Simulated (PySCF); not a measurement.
# Two-component Hartree-Fock for Am⁵⁹⁺ (americium, charge +59)

Start: [Kr]. Calculated with PySCF 2.14 in an even-tempered Gaussian basis (16 s from 10 bohr⁻², ratio 2.8; 14 p from 13 bohr⁻², ratio 2.8; 8 d from 24 bohr⁻², ratio 2.8; 4 f from 59 bohr⁻², ratio 3): generalised Hartree-Fock with the X2C-1e Hamiltonian and a Gaussian nucleus; one run each with spin-orbit coupling (SO) switched off, then screened by Boettger's factors.

```tsv
spinor shell	electrons	ε, spin-free (eV)	ε, screened SO (eV)	weight of nominal j (screened SO)	rms radius, screened SO (bohr)
1s1/2	2	-129260.1	-129161.9	1.000	0.0145
2s1/2	2	-27440.6	-27408.6	1.000	0.0589
2p1/2	2	-23222.5	-26564.0	1.000	0.0491
2p3/2	4	-23222.5	-22061.7	1.000	0.0591
3s1/2	2	-9503.9	-9492.6	1.000	0.149
3p1/2	2	-8313.2	-9120.7	1.000	0.141
3p3/2	4	-8313.2	-8021.7	1.000	0.159
3d3/2	4	-7333.6	-7461.3	1.000	0.137
4s1/2	2	-4476.4	-4472.5	1.000	0.311
4p1/2	2	-4043.6	-4310.3	1.000	0.303
4p3/2	4	-4043.6	-3946.4	1.000	0.329
```

Question: Where does 3d5/2 lie, and what is the 3d spin-orbit splitting (screened SO)?

Answer: At -7240.8 eV, 220.49 eV above 3d3/2.

```json
{"quantity": "E (hartree)", "spin-free": "-27534.87121", "screened SO": "-27641.44009"}
{"quantity": "M_J", "spin-free": "0", "screened SO": "0"}
{"quantity": "⟨J²⟩", "spin-free": "0.000", "screened SO": "0.000"}
{"quantity": "⟨L²⟩", "spin-free": "0.000", "screened SO": "0.251"}
{"quantity": "⟨S²⟩", "spin-free": "0.000", "screened SO": "0.251"}
```

Breit and QED terms are absent; they matter most for the inner s and p1/2 levels.

Densities and radii are taken from the X2C orbitals without a picture-change correction, which distorts them close to the nucleus.

Without spin-orbit coupling the j labels of p, d and f shells carry no meaning; the spin-free column gives the mean over the occupied spinors of each nl shell.
